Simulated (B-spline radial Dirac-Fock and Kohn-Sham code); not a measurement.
Photoelectron lines of Cm²⁺ at 86.8 eV

System: Cm²⁺, configuration [Rn] 5f8.

Method: a relativistic central-field model (Hartree-Slater potential of the initial state, Latter tail, multipole expansion of the photon field, Dirac-Fock thresholds). Computed with an atomic code on a B-spline grid. The asymmetry parameter β is from the dipole term alone. Kinetic energies are from the vacuum level. Open shells are spread statistically over j, without multiplet splitting.

| subshell | electrons | binding (eV) | kinetic (eV) | σ (kb) | β |
| --- | --- | --- | --- | --- | --- |
| O6 (5f5/2) | 3.43 | 20.87 | 65.93 | 5380 | 0.41 |
| O7 (5f7/2) | 4.57 | 19.53 | 67.27 | 6780 | 0.43 |
| P1 (6s) | 2 | 74.60 | 12.20 | 131 | -0.72 |
| P2 (6p1/2) | 2 | 50.75 | 36.05 | 599 | 1.79 |
| P3 (6p3/2) | 4 | 38.80 | 48.00 | 375 | 0.85 |

Branching ratios of the spin-orbit partners (statistical value in brackets): 5f 1.26 (1.33), 6p 0.63 (2.00).

At such low photon energies correlation between channels can change these cross sections by tens of per cent.

Run: 15 s of CPU time on 1 thread of Neoverse-N1 (shared host), peak memory 0.47 GiB.
